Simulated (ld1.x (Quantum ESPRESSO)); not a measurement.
**samarium TM: all-electron and pseudo phase curves**

```
Element                 : samarium
Generator               : ld1.x (Quantum ESPRESSO) 7.5
Type                    : norm-conserving Troullier–Martins (Kleinman–Bylander form)
Functional              : PBE
Relativity              : scalar-relativistic
Frozen core             : [Kr] 4d10
Valence charge          : 16
Reference configuration : 4f6 5s2 5p6 5d0 6s1.75 6p0.25
Partial waves           : 5s (bound): rc 2.50 bohr; 5p (bound): rc 2.40 bohr; 5d (bound, empty): rc 2.06 bohr; 4f (bound): rc 1.65 bohr
Local potential         : all-electron potential smoothed inside 3.00 bohr (lloc = -2)
Core correction         : none
```

Occupied shells without a wave of their own: 6p, 6s. They enter only through the test configuration that unscreens the potential.

The phase is arctan(r·u′/u) with u = r·R(r), unwrapped; energies in Ry, scanned from -5 to 5 Ry. A pole is an energy at which the radial function vanishes at the test radius. The pseudo phase is shifted by a multiple of π to meet the all-electron one at the reference energy, and phase errors are pseudo minus all-electron; the curves can meet again beyond the range given. Levels narrower than the energy grid can be missing from the lists of poles.

```json
{"channel": "s", "radius (bohr)": "3.25", "reference energy (Ry)": "-3.21", "poles, all-electron": "-3.18, 1.77", "poles, pseudo": "-3.18, 1.73", "unbroken range about the reference energy with phases within 0.05 rad": "below -0.4", "phase error 1 Ry above the reference energy (rad)": "+0.002"}
{"channel": "p", "radius (bohr)": "3.25", "reference energy (Ry)": "-1.73", "poles, all-electron": "-1.64, 2.87", "poles, pseudo": "-1.64, 3.16", "unbroken range about the reference energy with phases within 0.05 rad": "below 0.1", "phase error 1 Ry above the reference energy (rad)": "+0.007"}
{"channel": "d", "radius (bohr)": "3.25", "reference energy (Ry)": "-0.14", "poles, all-electron": "0.45, 4.84", "poles, pseudo": "0.46", "unbroken range about the reference energy with phases within 0.05 rad": "below 1.7", "phase error 1 Ry above the reference energy (rad)": "+0.007"}
{"channel": "f", "radius (bohr)": "3.25", "reference energy (Ry)": "-0.21", "poles, all-electron": "-0.18, 2.84", "poles, pseudo": "-0.18, 3.71", "unbroken range about the reference energy with phases within 0.05 rad": "below 0.5", "phase error 1 Ry above the reference energy (rad)": "+0.105"}
```

Phases in the f channel:

| E (Ry) | all-electron | pseudo |
| --- | --- | --- |
| -5.00 | 1.440 | 1.440 |
| -4.74 | 1.437 | 1.437 |
| -4.48 | 1.433 | 1.434 |
| -4.22 | 1.430 | 1.430 |
| -3.96 | 1.426 | 1.426 |
| -3.70 | 1.421 | 1.422 |
| -3.44 | 1.417 | 1.417 |
| -3.18 | 1.411 | 1.412 |
| -2.92 | 1.405 | 1.406 |
| -2.66 | 1.399 | 1.399 |
| -2.40 | 1.392 | 1.392 |
| -2.14 | 1.383 | 1.384 |
| -1.88 | 1.373 | 1.374 |
| -1.62 | 1.362 | 1.363 |
| -1.36 | 1.348 | 1.350 |
| -1.10 | 1.331 | 1.333 |
| -0.84 | 1.307 | 1.311 |
| -0.58 | 1.270 | 1.276 |
| -0.32 | 1.143 | 1.154 |
| -0.06 | -1.813 | -1.802 |
| 0.20 | -1.917 | -1.897 |
| 0.46 | -2.010 | -1.971 |
| 0.72 | -2.157 | -2.075 |
| 0.98 | -2.455 | -2.249 |
| 1.24 | -3.132 | -2.595 |
| 1.50 | -3.929 | -3.255 |
| 1.76 | -4.313 | -3.909 |
| 2.02 | -4.490 | -4.250 |
| 2.28 | -4.589 | -4.421 |
| 2.54 | -4.655 | -4.521 |
| 2.80 | -4.705 | -4.586 |
| 3.06 | -4.748 | -4.633 |
| 3.32 | -4.788 | -4.669 |
| 3.58 | -4.831 | -4.699 |
| 3.84 | -4.882 | -4.725 |
| 4.10 | -4.952 | -4.749 |
| 4.36 | -5.067 | -4.773 |
| 4.62 | -5.308 | -4.797 |
| 4.88 | -5.988 | -4.823 |

Run time: the calculation behind this needed 3 s on one thread (processor not recorded).
